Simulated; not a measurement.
No III, configuration [Rn] 5f14 (the NIST ground configuration). Calculated with a radial shooting solver on a logarithmic mesh with Libxc functionals: scalar-relativistic Kohn-Sham, PBEsol, spin-polarised, spherical densities, finite nucleus; Fermi nuclear charge, rms radius 5.9 fm (estimated from 0.836 A^(1/3) + 0.57 fm).

Normalised radial functions P(r) = r R(r), r in bohr:

```
   r/bohr * 5f (the largest magnitude, 1.06, reaches the edge; | marks zero)
0.0006743                             *
0.0007913                             *
0.0009286                             *
 0.001081                             *
 0.001269                             *
 0.001489                             *
 0.001733                             *
 0.002034                             *
 0.002387                             *
 0.002779                             *
 0.003261                             *
 0.003827                             *
 0.004455                             *
 0.005228                             *
 0.006135                             *
 0.007142                             *
 0.008381                             *
 0.009835                             *
  0.01145                             *
  0.01344                             *
  0.01577                             *
  0.01836                             *
  0.02154                             *
  0.02528                             *
  0.02943                             *
  0.03454                             *
  0.04053                             |*
  0.04718                             |*
  0.05537                             | *
  0.06497                             |  *
  0.07564                             |   *
  0.08876                             |     *
   0.1042                             |       *
   0.1213                             |         *
   0.1423                             |           *
    0.167                             |             *
   0.1944                             |             *
   0.2281                             |             *
   0.2677                             |          *
   0.3117                             |     *
   0.3658                            *|
   0.4292                    *        |
   0.4997             *               |
   0.5864       *                     |
   0.6881   *                         |
   0.8011  *                          |
   0.9401   *                         |
    1.103       *                     |
    1.284          *                  |
    1.507              *              |
    1.769                  *          |
    2.059                     *       |
    2.416                        *    |
    2.836                          *  |
    3.301                           * |
    3.874                            *|
    4.546                            *|
    5.292                             *
     6.21                             *
    7.288                             *
    8.484                             *
    9.956                             *
```

5f: eigenvalue -20.969 eV, 1 radial node at r = 0.356 bohr, <r> = 1.05 bohr, 90 % of the charge inside 1.69 bohr.

Cost: the calculation behind this took 0.35 s on one thread (processor not recorded).
